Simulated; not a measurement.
Reactions of `BBN`.

Calculated with an electronic-structure code (gas phase, PBE0-D4/def2-TZVP geometries, no zero-point term in ΔE). CBS: MP2 limit from def2 TZ/QZ plus the TZ coupled-cluster correction, frozen cores. This one scheme is used for every species. def2 core potentials past Kr. For Ga, I outer-core shells are correlated without core-valence functions, which leaves a few kJ/mol of doubt a bond. Scalar relativity is left out up to krypton. One conformer a species, not always the lowest. Close contacts that the SMILES don't draw, and that count in the energies: I···B 2.47 Å in `BC(Cl)I`.

| reaction | CCSD/CBS(def2) (kJ/mol) |
| --- | --- |
| `BBN` + `[SiH3][GaH][SH]` → `B[S][GaH][SiH3]` + `BN` | -105 |
| `BBN` + `CBI` → `BBCBI` + NH₃ | 107 |
| `BBN` + NH₃ → `NBN` + BH₃ | -108 |
| `BBN` + `ClCI` → `BC(Cl)I` + `BN` | -55 |
| `BBN` + `CN[SiH2]Cl` → `BN(C)[SiH2]Cl` + `BN` | -161 |
| `BBN` + `C[SiH](O)F` → `BBO[SiH](C)F` + NH₃ | 4 |
| `BBN` + H₂S → `NBS` + BH₃ | -82 |
| `BBN` + `C=NC` → `BCN=C` + `BN` | -25 |
| `BBN` + `OCF` → `NBOCF` + BH₃ | -132 |
| `BBN` + H₂O → `NBO` + BH₃ | -132 |

**Question.** Give the CCSD(T)/CBS values in the same order. (Best estimate.)

**Answer.** The program gave: -109, 106, -107, -64, -165, 5, -84, -26, -131, -131 kJ/mol.

Largest T1 diagnostic: 0.014, for `B[S][GaH][SiH3]`.

Wall times of runs on species here: PBE0-D4/def2-TZVP vibrational analysis (22 runs), 0.8 s to 3.7 min each. They ran on 2 to 4 threads of various AMD EPYC, Arm Neoverse and Intel Xeon processors (where recorded), plus one NVIDIA H100 GPU for one of the runs. Some shared hosts and GPUs; development build.
